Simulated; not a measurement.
Input (r2SCAN0/def2-TZVPD):

Input:
```yaml
crystal:
  periodic: [false, false, false]
  atoms:
    - {symbol: Si, position_ang: [0.28113023, -0.21772139, 0.37791859]}
    - {symbol: O, position_ang: [0.97574985, -0.05763724, -1.00385569]}
    - {symbol: F, position_ang: [-1.30464689, 0.38991083, 0.30444279]}
basis:
  gaussian:
    orbitals: def2-TZVPD
hamiltonian:
  xc: {name: r2SCAN0}
total_charge: -1
output: {forces: true}
```

Output:

```
Functional definition: r2SCAN0
integrals: 0.04 GiB planned
677 factors; their error is unknown
mean field: 0.38 GiB planned
mean field evaluation 1: about -12640.6548 eV, gradient 3.8e1 eV
mean field evaluation 2: about -12625.4155 eV, gradient 9.6e1 eV
mean field evaluation 4: about -12643.3453 eV, gradient 4.3e0 eV
mean field evaluation 8: about -12643.3713 eV, gradient 2.6e-2 eV
mean field evaluation 16: about -12643.3929 eV, gradient 2.0e-5 eV
mean field -12643.39290666 eV, -464.6361193203 hartree, gradient 2.0e-5 eV, S^2 0.000000; 0 other end points of the search recorded, 0 dependent functions left out
the calculation of the forces begins
reference -12643.39291701 eV, -464.6361197007 hartree; 16, 16 occupied and 107, 107 virtual orbitals, 677 factors
Total energy: -12643.39291701 eV, -464.6361197007 hartree
Atom 0 at     0.281130    -0.217721     0.377919 Å, force    -0.296591     0.291647    -0.604211 eV/Å
Atom 1 at     0.975750    -0.057637    -1.003856 Å, force    -0.299123    -0.065075     0.582220 eV/Å
Atom 2 at    -1.304647     0.389911     0.304443 Å, force     0.595714    -0.226572     0.021990 eV/Å
Dipole moment:    -0.339293     0.048867     0.253446 e Å
```
